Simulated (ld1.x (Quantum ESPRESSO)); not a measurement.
# Pseudopotential generation for dysprosium (Dy): ultrasoft, LDA (PZ), non-relativistic.

```
Element                 : dysprosium
Generator               : ld1.x (Quantum ESPRESSO) 7.5
Type                    : ultrasoft
Functional              : LDA (PZ)
Relativity              : non-relativistic
Frozen core             : [Kr]
Valence charge          : 30
Reference configuration : 4d10 4f10 5s2 5p6 5d0 6s1.75 6p0.25
Partial waves           : 5s (bound): rcut 2.15, rcutus 2.55 bohr; 6s (bound): rcut 2.15, rcutus 2.55 bohr; 5p (bound): rcut 2.35, rcutus 2.85 bohr; 6p (bound): rcut 2.35, rcutus 2.85 bohr; 4d (bound): rcut 1.00, rcutus 1.10 bohr; 5d (bound, empty): rcut 1.00, rcutus 1.10 bohr; 4f (bound): rcut 0.80, rcutus 0.85 bohr; 4f channel at 3.3 Ry: rcut 0.80, rcutus 0.85 bohr
Local potential         : all-electron potential smoothed inside 1.75 bohr (lloc = -1)
Core correction         : Bessel-smoothed model core, default radius (core density twice the valence density)
Augmentation charge     : built from norm-conserving waves at rcut, not smoothed further
```

All-electron outer shells of the reference configuration (LDA (PZ), non-relativistic, ld1.x):

```json
{"shell": "4s", "level (eV)": "-341.84", "outermost node (bohr)": "0.30", "outermost maximum (bohr)": "0.53"}
{"shell": "4p", "level (eV)": "-274.98", "outermost node (bohr)": "0.29", "outermost maximum (bohr)": "0.53"}
{"shell": "4d", "level (eV)": "-155.04", "outermost node (bohr)": "0.26", "outermost maximum (bohr)": "0.53"}
{"shell": "5s", "level (eV)": "-42.43", "outermost node (bohr)": "0.67", "outermost maximum (bohr)": "1.25"}
{"shell": "5p", "level (eV)": "-24.89", "outermost node (bohr)": "0.70", "outermost maximum (bohr)": "1.36"}
{"shell": "4f", "level (eV)": "-7.52", "outermost node (bohr)": "–", "outermost maximum (bohr)": "0.53"}
{"shell": "6s", "level (eV)": "-3.79", "outermost node (bohr)": "1.70", "outermost maximum (bohr)": "3.66"}
{"shell": "5d", "level (eV)": "-2.29", "outermost node (bohr)": "0.76", "outermost maximum (bohr)": "2.03"}
{"shell": "6p", "level (eV)": "-1.52", "outermost node (bohr)": "1.98", "outermost maximum (bohr)": "4.82"}
```

Problem. Does the generator finish with these settings?

Solution. Yes, a potential is produced.

Problem. Is the overlap operator S = 1 + Σ q|β⟩⟨β| positive definite (Bessel basis up to 400 Ry)?

Solution. No: its lowest eigenvalue is -0.444, in the p channel, so the generalised eigenproblem breaks down once the basis is large enough.

Its largest configuration-test error is +1693 meV (4d10 4f10 5s2 5p6 5d0 6s0 6p0), which is poor. 1 of 9 tests not solved or not reliable. Not counted: 4d10 4f10 5s2 5p6 5d1 6s0 6p0 (solver errors, printed error -10553 eV).

A Bessel basis up to 400 Ry misses an occupied level by 1.47 Ry, so cutoffs and ghosts were not judged. Its overlap operator is not positive definite in a basis up to 400 Ry (lowest eigenvalue s -0.08, p -0.44), so the file is unfit for use: the generalised eigenproblem breaks down once the basis is large enough, and its test numbers describe a broken file. The potential misses its own reference levels by up to 1.7 eV, so it is not fit for use.

The run behind this took 5.2 s of wall time on one thread (processor not recorded).
